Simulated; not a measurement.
Program: an electronic-structure code.

Input file:

```yaml
accuracy: low
crystal:
  lattice:
    - [7.50311, 0.0, 0.0]
    - [0.0, 7.50311, 0.0]
    - [0.0, 0.0, 7.50311]
  atoms:
    - { symbol: H, position: [0.93792364, 0.86260952, -0.05821975] }
    - { symbol: H, position: [1.00286826, 0.79104321, -0.01539089] }
    - { symbol: H, position: [0.36289377, 0.45022749, 0.4102869] }
    - { symbol: H, position: [0.39779515, 0.51456587, 0.48467661] }
    - { symbol: H, position: [0.60751053, 0.102738, 0.66331213] }
    - { symbol: H, position: [0.68796998, 0.16081863, 0.62916025] }
    - { symbol: H, position: [0.40673518, 0.85183675, 0.64676126] }
    - { symbol: H, position: [0.49630407, 0.82725264, 0.65144289] }
    - { symbol: H, position: [-0.0667189, 0.60883383, 0.75657903] }
    - { symbol: H, position: [-0.10168539, 0.54695098, 0.67618942] }
    - { symbol: H, position: [0.38057683, 0.7661746, 0.15368655] }
    - { symbol: H, position: [0.37911541, 0.70181476, 0.23193292] }
    - { symbol: F, position: [0.66212984, 0.16413824, 0.9708323] }
    - { symbol: H, position: [0.59907764, 0.13587017, 0.85700696] }
    - { symbol: F, position: [0.15514738, 0.76610992, 0.46328228] }
    - { symbol: H, position: [0.21038117, 0.66321972, 0.51521671] }
    - { symbol: F, position: [-0.12050384, 0.16906089, 0.44856887] }
    - { symbol: H, position: [-0.18085603, 0.14865698, 0.33783404] }
    - { symbol: F, position: [0.57459411, 0.03008379, 0.27544271] }
    - { symbol: H, position: [0.54630839, 0.06631373, 0.16071434] }
    - { symbol: F, position: [0.57538799, 0.81023914, 0.02366404] }
    - { symbol: H, position: [0.54162174, 0.73622389, -0.07337453] }
    - { symbol: F, position: [0.35260977, 0.46575333, 0.8736924] }
    - { symbol: H, position: [0.30402619, 0.47546669, 0.76350642] }
basis:
  ecutwfc: 420.0
kpoints:
  mp_grid: { grid: [1, 1, 1] }
hamiltonian:
  xc: pbe
  dispersion: d3bj
scf:
  occupations: { method: fermi_dirac, width: 0.05 }
  lower_state_search: "off"
  max_iter: 93
md:
  timestep: -0.5
  n_steps: 25
  ensemble: nvt_langevin
  temperature: 1000.0
  initial_velocities: maxwell_boltzmann
  seed: 249936
  friction: 0.05
```

Command:

```bash
$ dft run input.yaml --threads 1 --pin off --max-ram 3072MiB --backend cpu --events-out ev --progress --plain --runs-dir out
```

Does this input run?

The input was rejected before any iteration.

```
Error: invalid value for `md.timestep`: must be finite and > 0; got -0.5 fs
```

The PBE-D3(BJ) dynamics run behind this (24 atoms in its input) lasted 0.04 s of wall time on one thread of AMD EPYC 7B13 (Zen 3). The host was shared, and the program was a development build.
